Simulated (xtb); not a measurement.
Here is a job for xtb.
```
$ xtb mol.xyz --gfn 2 --etemp 5000 --json

# file mol.xyz
11

C      0.00019816    -0.00959544     0.59262286
C      0.00203840     1.26473711    -0.24264066
C     -0.00221431    -1.25621880    -0.28345724
H     -0.88125307    -0.01855469     1.23781232
H      0.88208063    -0.02151901     1.23717471
H      0.00374846     2.14435597     0.39712642
H     -0.00350616    -2.15608872     0.32749829
H      0.88367895     1.30120929    -0.87915334
H     -0.87993462     1.30417409    -0.87851563
H     -0.88428061    -1.27207466    -0.92022745
H      0.87933296    -1.27503946    -0.92086516
```

Question: Give the dipole moment at the level GFN2-xTB (xtb).

Answer: 0.02 D

Question: Give the total energy (a free energy at this electronic temperature) at the level GFN2-xTB.

Answer: -10.500828 Ha
